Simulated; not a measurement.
All-electron atom: neutral berkelium in [Rn] 5f9 7s2 (the NIST ground configuration).

Method: non-relativistic Kohn-Sham, BP86, spin-polarised, spherical densities, point nucleus; open shells are filled with parallel spins first (spin-orbit coupling, left out, can overturn this in heavy ions); relativity is left out, which matters for an element this heavy; computed with a radial shooting solver on a logarithmic mesh with Libxc functionals.

Energy parts (eV):
total: -792049.51
kinetic: 791893.41
electron-nucleus: -1879347.96
Hartree: 308407.27
exchange-correlation: -13002.23

Orbitals (lengths in bohr, moments of r in powers of bohr; r(max) is where P^2 peaks; r(90%) holds 90 % of the orbital's charge):
orbital  occ.  eigenvalue (eV)  r(90%)   r(max)
1s down     1        -112140.7  0.0277  0.01035
1s up       1        -112140.7  0.0277  0.01035
2s up       1        -19656.46  0.0996  0.05591
2s down     1        -19656.40  0.0996  0.05591
2p up       3        -19053.17  0.0884  0.04324
2p down     3        -19053.13  0.0884  0.04324
3s up       1        -5036.495   0.235   0.1506
3s down     1        -5035.638   0.235   0.1506
3p up       3        -4737.701   0.227   0.1409
3p down     3        -4736.913   0.227   0.1409
3d up       5        -4179.014   0.203   0.1096
3d down     5        -4178.434   0.203   0.1096
4s up       1        -1301.864   0.485   0.3262
4s down     1        -1301.548   0.485   0.3262
4p up       3        -1161.271   0.488   0.3224
4p down     3        -1160.933   0.488   0.3224
4d up       5        -898.3338   0.491   0.3090
4d down     5        -897.9244   0.491   0.3091
4f up       7        -531.9996   0.485   0.2594
4f down     7        -531.3451   0.485   0.2595
5s up       1        -282.8287   0.977   0.6616
5s down     1        -280.0577   0.976   0.6607
5p up       3        -226.5825    1.02   0.6790
5p down     3        -223.7015    1.02   0.6779
5d up       5        -127.2745    1.15   0.7215
5d down     5        -124.1997    1.15   0.7200
6s up       1         -38.1584    2.25    1.423
6s down     1         -36.2880    2.28    1.435
6p up       3         -22.8404    2.59    1.562
6p down     3         -21.3950    2.65    1.582
5f up       7         -12.5536    1.76   0.8583
5f down     2          -9.6455    1.83   0.8574
7s up       1          -3.4595    6.80    3.983
7s down     1          -3.3414    6.92    4.068

The highest occupied level is 7s down at -3.341 eV. The spin density at the nucleus is 0.347 e/bohr^3 (1s 0.003, 2s -0.343, 3s -0.790, 4s 0.087, 5s -3.118, 6s 4.112, 7s 0.394). The electron density at the nucleus is 6.6e+05 e/bohr^3.

Run time: the calculation behind this needed 0.31 s on one thread (processor not recorded).
